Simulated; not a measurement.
Computed with an electronic-structure code on PBE0-D4/def2-TZVP structures; ΔE is electronic, products minus reactants. CCSD(T)/CBS is the MP2 limit (def2-TZVPP, def2-QZVPP) plus CCSD(T) − MP2 in def2-TZVPP, frozen cores. DFT in def2-TZVPP. HSE06 is defined as in plane-wave codes. Elements past krypton have def2 core potentials. For I outer-core shells are correlated without core-valence functions, which leaves a few kJ/mol of doubt a bond. Scalar relativity is left out up to krypton.

Consider the ligand exchange at a Cu–C bond: `[Cu][c]1ccccc1` + HI → `[Cu][I]` + `c1ccccc1`.

Task: Is it downhill or uphill in electronic energy at CCSD(T)/CBS, and by how much? (Best estimate.)

Result: The calculation gave: Downhill: ΔE = -202.2 kJ/mol.

Task: What do these levels give: PBE0-D4, ωB97M-V, PBE-QIDH, PBE, BLYP, r2SCAN, HSE06, BHLYP, SCS-MP2/def2-TZVPP, CCSD/def2-TZVPP, HF/def2-QZVPP, MP2/def2-QZVPP? (An estimate is asked.)

Result: Computed: PBE0-D4 -195.1, ωB97M-V -198.8, PBE-QIDH -205.1, PBE -166.4, BLYP -165.4, r2SCAN -179.1, HSE06 -199.0, BHLYP -226.4, SCS-MP2/def2-TZVPP -187.3, CCSD/def2-TZVPP -202.2, HF/def2-QZVPP -277.7, MP2/def2-QZVPP -188.8 kJ/mol.

Largest T1 diagnostic among the species: 0.026, so the coupled-cluster value is less sure than usual.

In def2-TZVPP, CCSD(T) changes the Hartree–Fock value by +90.5 kJ/mol (the triples alone add +15.8 kJ/mol) and MP2 changes it by +97.4 kJ/mol. From BLYP to BHLYP (50 % exact exchange), in def2-TZVPP and without D4, ΔE moves by −61.0 kJ/mol.

Wall times of runs on species here (2 to 12 atoms): PBE0-D4/def2-TZVPP single point (4 runs), 0.35 to 11 s each on 2 to 4 threads, plus one NVIDIA H100 GPU for one of the runs; CCSD(T)/def2-TZVPP single point (2 runs), 0.8 s to 3.4 min each on 2 to 4 threads. They ran on AMD EPYC 7R13 or Arm Neoverse V1 (where recorded). Some hosts and some GPUs were shared, and the program was a development build.
